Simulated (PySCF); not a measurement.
# Bond energies at PBE/def2-SVP beside a composite method

PySCF, lowest determinants of a PBE0 search. The composite is CCSD(T) extrapolated to the basis-set limit from two correlation-consistent sets, with core-valence (CV) and scalar-relativistic (SR) terms as its label shows; it has no spin–orbit coupling and nothing beyond (T).

```csv
species,state (unpaired electrons),De PBE (eV),De composite (eV),composite,dissociates to
SnBr,doublet (π ↑),3.67,3.44,CCSD(T)/CBS(DT),Sn + Br
KCl,singlet (closed shell),4.08,4.33,CCSD(T)/CBS(DT)+CV,K + Cl
CaCl,doublet (σ ↑),4.51,4.12,CCSD(T)/CBS(DT),Ca + Cl
AtN,triplet (π ↑↑),2.19,1.65,CCSD(T)/CBS(TQ)+CV,At + N
SiN,doublet (σ ↑),5.03,4.66,CCSD(T)/CBS(TQ)+CV+SR,Si + N
GeP,doublet (π ↑),3.62,3.28,CCSD(T)/CBS(DT),Ge + P
SrH,doublet (σ ↑),1.76,1.74,CCSD(T)/CBS(DT),Sr + H
PbH,doublet (π ↑),2.47,2.53,CCSD(T)/CBS(DT),H + Pb
```

Q: Does PBE bind more or less than the composite, by how much on average, and where is the difference largest?

A: PBE/def2-SVP binds more on average, method and basis taken together: the mean signed difference is +0.20 eV and the mean absolute one 0.27 eV; it is largest for AtN (+0.54 eV).

The molecules are drawn from runs that passed checks on state, spin purity and fit, so the hardest cases are missing and the errors look smaller than over all diatomics.

Correlated steps freeze the inner cores (4 to 14 orbitals); shallow outer-core shells are correlated. Spin–orbit coupling is left out, which matters for elements this heavy, above all for dissociation energies. Where the molecule has an RHF reference, its open-shell atoms are computed with UHF. The CCSD T1 diagnostic is raised in AtN, SiN, a sign that a single reference may not be enough there. States were picked by a PBE0 search and need not be the measured ground states.
